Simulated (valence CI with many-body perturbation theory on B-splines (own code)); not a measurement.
## Sg LXXV: electric-dipole lines

Level of theory: valence CI with perturbative core correlation (CI+MBPT): four valence electrons over a frozen Dirac-Fock core [Ar] 3d10, a basis of 11 s, 11 p, 9 d, 7 f, 5 g, 2 h, 1 i functions for each j, with the one-electron correlation potential Σ1 (screened to all orders), the two-electron term Σ2, the three-electron term Σ3, Breit, model QED; selected single and double excitations, second order for the rest (own B-spline code, finite nucleus).

The last digits are not significant, and no measured levels were compared; by estimate large intervals hold to a few tenths of a per cent, small ones and those within an open d or f shell to about a per cent.

Lines 51 to 100 of 268 in falling wavelength, among levels below 2057.7 eV, chosen from the strongest by gf and those to the six lowest levels. Wavelengths and rates use the calculated energies. Electric multipoles are in the length gauge, E1 and E2 with the static RPA response of the core. Weak lines are less certain than strong ones. Lines between different terms over intervals too small for the method are left out, as are lines whose strength nearly cancels. The highest levels of a list are the least certain.

Levels are named by their leading jj configuration (3d3/2^4 stands for four electrons in 3d with j = 3/2), which in mixed levels can hold well under half, so a name can repeat and another be missing. Letters in brackets count levels of one name in rising energy.

```tsv
λ vac (Å)	Upper	Lower	A (s⁻¹)	S (a.u.)
57.63	(4s 4p1/2 4p3/2 4d3/2) J=2 [d]	(4s^2 4p3/2 4d3/2) J=3	8.31e+10	3.93e-02
57.60	(4s 4p1/2^2 4p3/2) J=1	(4s^2 4p1/2 4p3/2) J=1	3.57e+10	1.01e-02
57.56	(4p1/2^2 4p3/2^2) J=2	(4s 4p1/2 4p3/2^2) J=3	1.31e+11	6.14e-02
56.93	(4p1/2^2 4p3/2 4d3/2) J=3	(4s 4p1/2 4p3/2 4d3/2) J=4	1.57e+11	1.00e-01
56.27	(4p1/2^2 4p3/2 4d3/2) J=2	(4s 4p1/2 4p3/2 4d3/2) J=3 [a]	1.06e+11	4.65e-02
53.86	(4p1/2^2 4p3/2^2) J=2	(4s 4p1/2 4p3/2^2) J=2 [a]	4.38e+10	1.69e-02
52.64	(4p1/2^2 4p3/2 4d3/2) J=1	(4s 4p1/2 4p3/2 4d3/2) J=2 [a]	1.02e+11	2.20e-02
49.55	(4s 4p1/2^2 4d3/2) J=1	(4s 4p1/2^2 4p3/2) J=1	6.51e+10	1.17e-02
49.01	(4s 4p1/2 4p3/2 4d3/2) J=2 [a]	(4s 4p1/2 4p3/2^2) J=3	5.42e+10	1.58e-02
48.26	(4s 4p1/2 4p3/2 4d3/2) J=2 [b]	(4s 4p1/2 4p3/2^2) J=2 [b]	4.87e+10	1.35e-02
48.20	(4s 4p1/2^2 4d3/2) J=2	(4s 4p1/2^2 4p3/2) J=1	1.35e+10	3.74e-03
47.21	(4p1/2^2 4p3/2 4d3/2) J=2	(4p1/2^2 4p3/2^2) J=2	6.90e+10	1.79e-02
46.88	(4s^2 4p1/2 4d3/2) J=2	(4s^2 4p1/2 4p3/2) J=2	5.84e+10	1.48e-02
45.73	(4s^2 4p1/2 4d3/2) J=2	(4s^2 4p1/2 4p3/2) J=1	3.79e+09	8.95e-04
45.39	(4p1/2^2 4p3/2 4d3/2) J=1	(4p1/2^2 4p3/2^2) J=2	8.33e+10	1.15e-02
45.38	(4s 4p1/2^2 4d3/2) J=1	(4s 4p1/2^2 4p3/2) J=2	1.91e+10	2.64e-03
44.24	(4s 4p1/2^2 4d3/2) J=2	(4s 4p1/2^2 4p3/2) J=2	6.97e+10	1.49e-02
41.70	(4s^2 4p1/2 4d3/2) J=1	(4s^2 4p1/2 4p3/2) J=2	2.17e+07	2.33e-06
40.80	(4s^2 4p1/2 4d3/2) J=1	(4s^2 4p1/2 4p3/2) J=1	4.28e+10	4.30e-03
37.63	(4s 4p1/2^2 4f7/2) J=3	(4s 4p1/2^2 4d5/2) J=2	5.62e+11	1.04e-01
37.30	(4s^2 4p1/2 4f7/2) J=3	(4s^2 4p1/2 4d5/2) J=3	5.37e+10	9.63e-03
37.22	(4s^2 4p1/2 4f7/2) J=4	(4s^2 4p1/2 4d5/2) J=3	5.69e+11	1.30e-01
37.05	(4s^2 4p1/2 4f7/2) J=3	(4s^2 4p1/2 4d5/2) J=2	6.75e+11	1.19e-01
36.85	(4s 4p1/2^2 4f7/2) J=4	(4s 4p1/2^2 4d5/2) J=3	5.17e+11	1.15e-01
36.83	(4s 4p1/2^2 4d5/2) J=3	(4s^2 4p1/2 4d3/2) J=2	4.30e+08	7.42e-05
35.41	(4s 4p1/2^2 4d5/2) J=2	(4s^2 4p1/2 4d3/2) J=2	1.88e+09	2.06e-04
31.99	(4s 4p1/2 4p3/2 4d5/2) J=1 [a]	(4s 4p1/2 4p3/2^2) J=1 [b]	2.72e+11	1.32e-02
31.59	(4s 4p1/2 4p3/2 4d5/2) J=2 [b]	(4s 4p1/2 4p3/2^2) J=2 [b]	4.25e+11	3.31e-02
31.33	(4s 4p1/2 4p3/2 4d5/2) J=2 [b]	(4s 4p1/2 4p3/2^2) J=1 [a]	1.69e+11	1.28e-02
30.85	(4s 4p1/2 4p3/2 4d5/2) J=1 [b]	(4s 4p1/2 4p3/2^2) J=1 [b]	3.28e+11	1.42e-02
30.80	(4s 4p1/2 4p3/2 4d5/2) J=2 [b]	(4s 4p1/2^2 4f5/2) J=2	1.38e+11	9.94e-03
30.80	(4s 4p1/2 4p3/2 4d5/2) J=1 [b]	(4s 4p1/2 4p3/2^2) J=2 [b]	1.99e+11	8.62e-03
30.63	(4s 4p1/2 4p3/2 4d5/2) J=4 [c]	(4s 4p1/2^2 4f5/2) J=3	7.30e+10	9.32e-03
30.62	(4s^2 4p3/2 4d5/2) J=3	(4s^2 4p1/2 4f5/2) J=2	1.70e+11	1.69e-02
30.57	(4s 4p1/2 4p3/2 4d5/2) J=1 [a]	(4s 4p1/2 4p3/2^2) J=0	5.49e+11	2.32e-02
30.54	(4s 4p1/2^2 4d5/2) J=2	(4s 4p1/2^2 4p3/2) J=1	1.30e+12	9.11e-02
30.52	(4s 4p1/2 4p3/2 4d5/2) J=3 [a]	(4s 4p1/2 4p3/2^2) J=3	1.14e+11	1.12e-02
30.26	(4s^2 4p3/2 4d5/2) J=2	(4s^2 4p3/2^2) J=2	1.08e+12	7.40e-02
30.16	(4s^2 4p1/2 4d5/2) J=2	(4s^2 4p1/2 4p3/2) J=2	2.19e+11	1.48e-02
30.10	(4s 4p1/2 4p3/2 4d5/2) J=1 [c]	(4s 4p1/2 4p3/2^2) J=1 [b]	3.22e+11	1.30e-02
30.09	(4s 4p1/2 4p3/2 4d5/2) J=2 [a]	(4s 4p1/2 4p3/2^2) J=2 [a]	1.09e+12	7.34e-02
30.06	(4s 4p1/2 4p3/2 4d5/2) J=0	(4s 4p1/2 4p3/2^2) J=1 [b]	1.57e+12	2.11e-02
30.04	(4s^2 4p1/2 4f5/2) J=2	(4s^2 4p1/2 4d3/2) J=1	8.34e+11	5.58e-02
30.00	(4s 4p1/2 4p3/2 4d5/2) J=3 [b]	(4s 4p1/2 4p3/2^2) J=3	1.02e+12	9.54e-02
30.00	(4s^2 4p1/2 4d5/2) J=3	(4s^2 4p1/2 4p3/2) J=2	1.51e+12	1.41e-01
29.94	(4s 4p1/2 4p3/2 4d5/2) J=2 [c]	(4s 4p1/2 4p3/2^2) J=1 [b]	2.84e+11	1.88e-02
29.89	(4s 4p1/2 4p3/2 4d5/2) J=2 [c]	(4s 4p1/2 4p3/2^2) J=2 [b]	2.48e+11	1.63e-02
29.84	(4s 4p1/2^2 4d5/2) J=3	(4s 4p1/2^2 4p3/2) J=2	1.44e+12	1.32e-01
29.81	(4s 4p1/2 4p3/2 4d5/2) J=1 [c]	(4s 4p1/2 4p3/2^2) J=1 [a]	1.48e+12	5.80e-02
29.78	(4s 4p1/2 4p3/2 4d5/2) J=0	(4s 4p1/2 4p3/2^2) J=1 [a]	6.50e+11	8.47e-03
```

Time and hardware: the run behind this needed 3 min of wall time on one thread of Arm Neoverse V2. The host was shared with other jobs.
